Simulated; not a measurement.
The numbers below are computed, except where a source is named.
Problem. Coulomb parameter of the 4f shell of the thulium ion Tm3+ in the model configuration [Xe] 4f11 6p1, as a second difference U = [E(n + 0.5) + E(n - 0.5) - 2 E(n)] / (0.5)^2 with all orbitals relaxed. "Bare": the charge of the atom changes with n. "Screened": the 6p shell takes up the change at fixed total charge, which measures U(4f,4f) + U(6p,6p) - 2 U(4f,6p). Level of theory: scalar-relativistic Kohn-Sham, BLYP, spin-unpolarised, spherical densities, point nucleus (a radial shooting solver on a logarithmic mesh with Libxc functionals). Estimate both.

Solution. U(bare) = 21.100 eV, U(screened by 6p) = 10.409 eV, against the Slater integral F0(4f,4f) = 35.360 eV with frozen orbitals.

Time and hardware: 5 timed runs behind this needed 0.19 to 0.21 s of wall time each (median 0.2 s), on one thread (processor not recorded).
